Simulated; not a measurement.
`C[CH2][InH][F]` + `[SiH3]NP` → `CCN([SiH3])P` + `[F][InH2]`  (substitution at a C–In bond)

Isolated molecules relaxed with PBE0-D4/def2-TZVP; ΔE leaves out vibrations. CBS: MP2 limit from def2 TZ/QZ plus the TZ coupled-cluster correction, frozen cores. DFT in def2-TZVPP. B3LYP here is the variant with VWN-RPA as its local correlation; programs differ in this. Elements past krypton have def2 core potentials. For In outer-core shells are correlated without core-valence functions, which leaves a few kJ/mol of doubt a bond. One conformer a species, not always the lowest.

(1) Is it downhill or uphill in electronic energy at CCSD(T)/CBS, and by how much? (An estimate is asked.)

(2) What do these levels give: r2SCAN-D4, B3LYP-D4, PBE, r2SCAN, CCSD/def2-TZVPP, HF/CBS(def2)? (Best estimate.)

Largest T1 diagnostic among the species: 0.016.

## Answers

(1) The program gave: Uphill: ΔE = +48.6 kJ/mol.

(2) The program gave: r2SCAN-D4 44.0, B3LYP-D4 40.2, PBE 48.7, r2SCAN 46.3, CCSD/def2-TZVPP 43.9, HF/CBS(def2) 41.3 kJ/mol.

The D4 term adds −10.5 kJ/mol with B3LYP and −6.1 kJ/mol with PBE0; it sums over pairs of atoms, weighted by their polarisabilities, and B3LYP, whose exchange is more repulsive, gets the larger term.

Wall times of runs on species here (4 to 15 atoms): PBE0-D4/def2-TZVPP single point (4 runs), 0.9 to 14 s each on 2 to 4 threads, plus one NVIDIA H100 GPU for one of the runs; PBE0-D4/def2-TZVP vibrational analysis (3 runs), 18 s to 2.1 min each on 2 to 4 threads. They ran on AMD EPYC 7R13 or Arm Neoverse V1 (where recorded). Some hosts and some GPUs were shared, and the program was a development build.
